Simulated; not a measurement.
Species: Ds. Configuration: [Rn] 5f14 6d8 7s1 7d1 (a chosen configuration; the ground configuration is not known).

Calculated with a radial shooting solver on a logarithmic mesh with Libxc functionals: scalar-relativistic Kohn-Sham, revPBE, spin-polarised, spherical densities, finite nucleus; open shells are filled with parallel spins first (spin-orbit coupling, left out, can overturn this in heavy ions); Fermi nuclear charge, rms radius 6.05 fm (estimated from 0.836 A^(1/3) + 0.57 fm).

Energy parts (hartree):
part                        energy
total                  -44674.9055
kinetic                 58208.2117
electron-nucleus      -118218.5655
Hartree                 15995.3681
exchange-correlation     -659.9199

Orbitals (lengths in bohr, moments of r in powers of bohr; <r^-3> diverges for s and p1/2; r(90%) holds 90 % of the orbital's charge):
orbital,occ.,eigenvalue (hartree),r(90%),<r^2>,<r^-3>
1s up,1,-6722.513,0.0193,0.0001500,-
1s down,1,-6722.513,0.0193,0.0001500,-
2s up,1,-1356.287,0.0674,0.002185,-
2s down,1,-1356.284,0.0674,0.002185,-
2p up,3,-1032.463,0.0700,0.002233,106400
2p down,3,-1032.460,0.0700,0.002233,106400
3s up,1,-361.6029,0.164,0.01418,-
3s down,1,-361.6017,0.164,0.01418,-
3p up,3,-274.9615,0.180,0.01680,27770
3p down,3,-274.9603,0.180,0.01680,27770
3d up,5,-220.2367,0.171,0.01431,2505
3d down,5,-220.2348,0.171,0.01431,2505
4s up,1,-102.1488,0.339,0.06345,-
4s down,1,-102.1465,0.339,0.06345,-
4p up,3,-74.09041,0.381,0.07953,7994
4p down,3,-74.08827,0.381,0.07953,7994
4d up,5,-53.25399,0.402,0.08579,678.1
4d down,5,-53.25145,0.402,0.08578,678.2
4f up,7,-33.61084,0.396,0.07802,158.9
4f down,7,-33.60841,0.396,0.07802,159.0
5s up,1,-25.97365,0.661,0.2469,-
5s down,1,-25.96838,0.661,0.2469,-
5p up,3,-16.70048,0.767,0.3294,2244
5p down,3,-16.69582,0.767,0.3294,2243
5d up,5,-9.19309,0.885,0.4265,166.6
5d down,5,-9.18837,0.884,0.4263,166.6
6s up,1,-4.60846,1.38,1.061,-
6s down,1,-4.59006,1.37,1.055,-
5f up,7,-2.31437,1.14,0.6618,27.20
5f down,7,-2.30535,1.14,0.6579,27.29
6p up,3,-2.21176,1.76,1.694,417.9
6p down,3,-2.17473,1.75,1.676,424.4
7s up,1,-0.51366,3.56,6.815,-
6d up,5,-0.46821,2.78,3.895,16.21
7s down,0,-0.45067,3.68,7.160,-
6d down,3,-0.40779,2.80,3.929,16.57
7p up,0,-0.16514,5.72,16.61,33.60
7p down,0,-0.13418,6.21,19.10,25.87
7d up,1,-0.02980,14.7,115.6,0.1566

The highest occupied level is 7d up at -0.811 eV. The configuration is held as typed, so some empty levels lie below it. The density falls to 0.001 e/bohr^3 at r = 4.16 bohr. Summed over all electrons, <r^2> = 184.7 bohr^2, which gives a Langevin (diamagnetic) susceptibility term of -146 x 10^-6 cm^3/mol. The electron density at the nucleus is 3.365e+07 e/bohr^3 (large components only).

The calculation behind this needed 0.54 s (wall time) on one thread (processor not recorded).
